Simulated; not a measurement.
Charge is removed step by step from the 2s down level of Es87+, starting from [He] 2s(up 1, down 1) 2p6 3s2. Method: scalar-relativistic Kohn-Sham, LDA (Slater exchange, Perdew-Wang correlation), spin-polarised, spherical densities, finite nucleus; Fermi nuclear charge, rms radius 5.85 fm (estimated from 0.836 A^(1/3) + 0.57 fm); computed with a radial shooting solver on a logarithmic mesh with Libxc functionals.

| removed (e) | E - E(0) (eV) | eigenvalue (eV) | E minus straight line (eV) |
|---|---|---|---|
| 0 | 0.000 | -35465 | 0.000 |
| 0.1 | 3546.1 | -35510 | -20.285 |
| 0.2 | 7096.7 | -35554 | -36.052 |
| 0.3 | 10651.7 | -35599 | -47.304 |
| 0.4 | 14211.4 | -35644 | -54.045 |
| 0.5 | 17775.5 | -35688 | -56.279 |
| 0.6 | 21344 | -35733 | -54.009 |
| 0.7 | 24917 | -35777 | -47.242 |
| 0.8 | 28495 | -35822 | -35.981 |
| 0.9 | 32077 | -35866 | -20.232 |
| 1 | 35664 | -35910 | 0.000 |

Removing the whole electron costs 35664 eV by Delta-SCF, against 35465 eV from minus the eigenvalue at the starting occupation. Slater's transition state (half an electron removed) gives 35688 eV. Integrating minus the eigenvalue over the occupation (Janak's theorem) gives 35688 eV. In this scalar-relativistic scheme the density is built from large components alone, so the theorem holds only approximately. The mean slope of the eigenvalue, de/dn, is 445 eV per electron.

Run times: 11 timed runs behind this took 0.09 to 0.1 s of wall time each (median 0.1 s), on one thread (processor not recorded).
